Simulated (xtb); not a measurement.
xtb input (GFN2-xTB):

```bash
xtb mol.xyz --gfn 2 --ohess tight --chrg 0 --uhf 1
```
mol.xyz:
```
7

F     -1.59870824    -0.22543425     0.95998549
C     -0.97331898    -0.09875970    -0.29517614
C      0.53163897    -0.16202417    -0.02462924
F      1.04990744     0.84425584     0.61849965
F      1.20588362    -0.38070601    -1.16499625
H     -1.27597010     0.77509144    -0.71473782
H     -1.27834583    -0.94727805    -0.85197281
```

Output:

```
           -------------------------------------------------
          |                Calculation Setup                |
           -------------------------------------------------

           -------------------------------------------------
          |                 G F N 2 - x T B                 |
           -------------------------------------------------

        Reference                      10.1021/acs.jctc.8b01176
      * Hamiltonian:
        H0-scaling (s, p, d)           1.850000    2.230000    2.230000
        zeta-weighting                 0.500000
      * Dispersion:
        s8                             2.700000
        a1                             0.520000
        a2                             5.000000
        s9                             5.000000
      * Repulsion:
        kExp                           1.500000    1.000000
        rExp                           1.000000
      * Coulomb:
        alpha                          2.000000
        third order                    shell-resolved
        anisotropic                    true
        a3                             3.000000
        a5                             4.000000
        cn-shift                       1.200000
        cn-exp                         4.000000
        max-rad                        5.000000

          ...................................................
          :                      SETUP                      :
          :.................................................:
          :  # basis functions                  22          :
          :  # atomic orbitals                  22          :
          :  # shells                           12          :
          :  # electrons                        31          :
          :  max. iterations                   250          :
          :  Hamiltonian                  GFN2-xTB          :
          :  restarted?                      false          :
          :  GBSA solvation                  false          :
          :  PC potential                    false          :
          :  electronic temp.          300.0000000     K    :
          :  accuracy                    1.0000000          :
          :  -> integral cutoff          0.2500000E+02      :
          :  -> integral neglect         0.1000000E-07      :
          :  -> SCF convergence          0.1000000E-05 Eh   :
          :  -> wf. convergence          0.1000000E-03 e    :
          :  Broyden damping             0.4000000          :
          :  net charge                          0          :
          :  unpaired electrons                  1          :
          ...................................................

 iter      E             dE          RMSdq      gap      omega  full diag
   1    -19.4812302 -0.194812E+02  0.460E+00    8.38       0.0  T
   2    -19.4953488 -0.141186E-01  0.237E+00    8.88       1.0  T
   3    -19.4959905 -0.641694E-03  0.881E-01    8.97       1.0  T
   4    -19.4964047 -0.414179E-03  0.180E-01    9.08       1.0  T
   5    -19.4964274 -0.227335E-04  0.708E-02    9.00       1.0  T
   6    -19.4964342 -0.676691E-05  0.239E-02    9.00       1.6  T
[...]
  moments of inertia/u·Å² :        0.5606401E+02   0.1471313E+03   0.1849774E+03
rotational constants/cm⁻¹ :        0.3006855E+00   0.1145755E+00   0.9113345E-01

 * 6 selected distances

     #   Z          #   Z                                           value/Å
     1   9 F        2   6 C                                       1.3809409
     2   6 C        3   6 C                                       1.4820349 (max)
     3   6 C        4   9 F                                       1.3328693
     3   6 C        5   9 F                                       1.3319357
     2   6 C        6   1 H                                       1.0965984 (min)
     2   6 C        7   1 H                                       1.0969431

 * 3 distinct bonds (by element types)

   Z      Z             #   av. dist./Å        max./Å        min./Å
   1 H    6 C           2     1.0967707     1.0969431     1.0965984
   6 C    6 C           1     1.4820349     1.4820349     1.4820349
   6 C    9 F           3     1.3485820     1.3809409     1.3319357

           -------------------------------------------------
          |               Frequency Printout                |
           -------------------------------------------------
 projected vibrational frequencies (cm⁻¹)
eigval :       -0.00    -0.00    -0.00    -0.00     0.00     0.00
eigval :       39.10   238.77   330.71   396.25   506.48   866.09
Molecule has the following symmetry elements: (sigma)
It seems to be the Cs point group
eigval :      909.99   978.49  1166.20  1246.51  1261.37  1305.11
eigval :     1374.40  2918.70  2936.13
 reduced masses (amu)
   1: 16.69   2: 17.73   3: 15.48   4: 17.77   5: 18.23   6: 16.57   7: 14.44   8: 14.91
   9: 12.75  10: 16.66  11: 16.41  12: 13.69  13:  7.00  14: 14.40  15:  6.69  16:  8.39
  17:  6.22  18:  8.98  19:  2.65  20:  1.43  21:  2.01
 IR intensities (km·mol⁻¹)
   1:  0.78   2:  1.31   3:  0.79   4:  0.61   5:  0.93   6:  0.26   7: 10.10   8: 11.75
   9:  0.01  10:  8.19  11: 14.49  12: 20.32  13: 14.29  14: 98.53  15: 69.56  16:174.62
  17: 51.84  18: 39.93  19: 10.19  20:  7.74  21:  2.87
 Raman intensities (Ä⁴*amu⁻¹)
   1:  0.00   2:  0.00   3:  0.00   4:  0.00   5:  0.00   6:  0.00   7:  0.00   8:  0.00
   9:  0.00  10:  0.00  11:  0.00  12:  0.00  13:  0.00  14:  0.00  15:  0.00  16:  0.00
  17:  0.00  18:  0.00  19:  0.00  20:  0.00  21:  0.00
 output can be read by thermo (or use thermo option).
 writing <g98.out> molden fake output.
 recommended (thermochemical) frequency scaling factor: 1.0
           -------------------------------------------------
          |             Thermodynamic Functions             |
           -------------------------------------------------

cs  symmetry found (for desy threshold:  0.10E+00) used in thermo

          ...................................................
          :                      SETUP                      :
          :.................................................:
          :  # frequencies                          15      :
          :  # imaginary freq.                       0      :
          :  linear?                             false      :
          :  only rotor calc.                    false      :
          :  symmetry                               cs      :
          :  rotational number                       1      :
          :  scaling factor                  1.0000000      :
          :  rotor cutoff                   50.0000000 cm⁻¹ :
          :  imag. cutoff                  -20.0000000 cm⁻¹ :
          :.................................................:

    mode    ω/cm⁻¹     T·S(HO)/kcal·mol⁻¹    T·S(FR)/kcal·mol⁻¹   T·S(vib)
   ------------------------------------------------------------------------
       1     39.10    -1.58151 ( 27.21%)    -1.12845 ( 72.79%)    -1.25172
       2    238.77    -0.54024 ( 99.81%)    -0.59322 (  0.19%)    -0.54035
   ------------------------------------------------------------------------

   temp. (K)  partition function   enthalpy   heat capacity  entropy
                                   cal/mol     cal/K/mol   cal/K/mol   J/K/mol
 298.15  VIB   14.4                 1565.460      9.640      9.443
         ROT  0.944E+05              888.752      2.981     25.745
         INT  0.136E+07             2454.213     12.621     35.188
         TR   0.732E+27             1481.254      4.968     39.146
         TOT                        3935.4667    17.5888    74.3337   311.0123

       T/K    H(0)-H(T)+PV         H(T)/Eh          T*S/Eh         G(T)/Eh
   ------------------------------------------------------------------------
    298.15    0.627157E-02    0.438028E-01    0.353184E-01    0.848442E-02
   ------------------------------------------------------------------------

         :::::::::::::::::::::::::::::::::::::::::::::::::::::
         ::                  THERMODYNAMIC                  ::
         :::::::::::::::::::::::::::::::::::::::::::::::::::::
         :: total free energy         -19.402586087985 Eh   ::
         ::.................................................::
         :: total energy              -19.411070511904 Eh   ::
         :: zero point energy           0.037531211896 Eh   ::
         :: G(RRHO) w/o ZPVE           -0.029046787977 Eh   ::
         :: G(RRHO) contrib.            0.008484423919 Eh   ::
         :::::::::::::::::::::::::::::::::::::::::::::::::::::

optimized geometry written to: xtbopt.xyz

           -------------------------------------------------
          | TOTAL ENERGY              -19.411070511904 Eh   |
Note: The following floating-point exceptions are signalling: IEEE_UNDERFLOW_FLAG IEEE_DENORMAL
normal termination of xtb
          | TOTAL ENTHALPY            -19.367267734651 Eh   |
          | TOTAL FREE ENERGY         -19.402586087985 Eh   |
          | GRADIENT NORM               0.000712939118 Eh/α |
          | HOMO-LUMO GAP               9.771835225735 eV   |
           -------------------------------------------------

------------------------------------------------------------------------
------------------------------------------------------------------------
 total:
 SCF:
 ANC optimizer:
 analytical hessian:
```
